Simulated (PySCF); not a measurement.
C3H5O2 (SMILES CCO[C]=O), doublet, at a GFN2-xTB geometry.

The PySCF input:
```python
from pyscf import gto, scf, dft

mol = gto.Mole()
mol.atom = '''
    C    -1.800248   -0.162872    0.126848
    C    -0.524674   -0.782183    0.658867
    O     0.535362    0.242282    0.785585
    C     1.190524    0.622180   -0.237448
    O     1.208641    0.346411   -1.402776
    H    -1.636326    0.239018   -0.870701
    H    -2.132824    0.640242    0.780131
    H    -2.578090   -0.920513    0.074137
    H    -0.645380   -1.166720    1.671533
    H    -0.153022   -1.564319   -0.007173
'''
mol.basis = '6-31g*'
mol.charge = 0
mol.spin = 1
mol.verbose = 4
mol.build()

mf = dft.UKS(mol)
mf.xc = 'camb3lyp'
mf.kernel()
mf.analyze()
```

### Question
Give the <S^2> at the level CAMB3LYP/6-31G* (PySCF).

### Answer
0.753

### Question
Predict the number of basis functions from CAMB3LYP/6-31G*.

### Answer
80

### Question
What dipole moment does CAMB3LYP/6-31G* give?

### Answer
3.29 D

### Question
Give the nuclear repulsion energy at the level CAMB3LYP/6-31G*.

### Answer
170.1789 Eh

### Question
Predict the total energy from CAMB3LYP/6-31G*.

### Answer
-267.589459 Ha

These values belong to the state on which the SCF converged, which isn't shown to be the lowest.

### Question
Roughly what does it cost on one core?

### Answer
around 19 core-seconds (rough).
